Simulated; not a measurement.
A geometry optimisation was started from the structure below. H8O3Si3 (intended: SMILES O[SiH](O)[Si@H](O)[SiH3]), bond Si6-H12 stretched by 0.5 A.

```xyz
14

O     -1.4611    -1.4061     1.3525
Si    -1.3959    -0.5880    -0.1550
O     -2.8597     0.2722    -0.4060
Si     0.3203     0.8417    -0.1556
O      0.3888     1.6575    -1.6636
Si     2.2136    -0.2964     0.1611
H     -0.6331    -1.9486     1.3786
H     -1.2115    -1.5659    -1.2376
H     -2.9189     0.8963     0.3607
H      0.1463     1.8191     0.9291
H     -0.4411     2.1969    -1.6936
H      2.1244    -1.2373     1.8900
H      2.3770    -1.2766    -0.9225
H      3.3511     0.6352     0.1619
```
Charge 0, spin multiplicity 1.

Problem. Where does a relaxation with B3LYP (VWN5)/def2-TZVP, restricted take it?

Solution. After 21 energy evaluations the energy has fallen by 38.0 kcal/mol and the intended bonds are there. Against the start: Newly counted as bonds: Si6–H12 (1.97 → 1.49 Å). The end point (C1): minimum.

Final geometry:
Distances (Å): O1–Si2 1.656, O1–H7 0.960, Si2–O3 1.650, Si2–Si4 2.373, Si2–H8 1.482, O3–H9 0.962, Si4–O5 1.668, Si4–Si6 2.354, Si4–H10 1.496, O5–H11 0.961, Si6–H12 1.489, Si6–H13 1.484, Si6–H14 1.483; angles (°): Si2–O1–H7 119.8, O1–Si2–O3 107.3, O1–Si2–Si4 110.4, O1–Si2–H8 111.7, O3–Si2–Si4 111.4, O3–Si2–H8 103.8, Si4–Si2–H8 112.0, Si2–O3–H9 117.8, Si2–Si4–O5 112.0, Si2–Si4–Si6 113.0, Si2–Si4–H10 107.0, O5–Si4–Si6 106.6, O5–Si4–H10 110.8, Si6–Si4–H10 107.5, Si4–O5–H11 118.0, Si4–Si6–H12 107.9, Si4–Si6–H13 111.3, Si4–Si6–H14 112.4, H12–Si6–H13 107.8, H12–Si6–H14 108.2, H13–Si6–H14 109.0.

Bonds are judged by distance (1.2 times the sum of covalent radii, 1.32 for bridging hydrogen, 1.5 where pieces are held stiffly; atoms across a flat four-ring of two O, N, S or halogen bridges, and doubly bridged s-block atoms, are not joined).
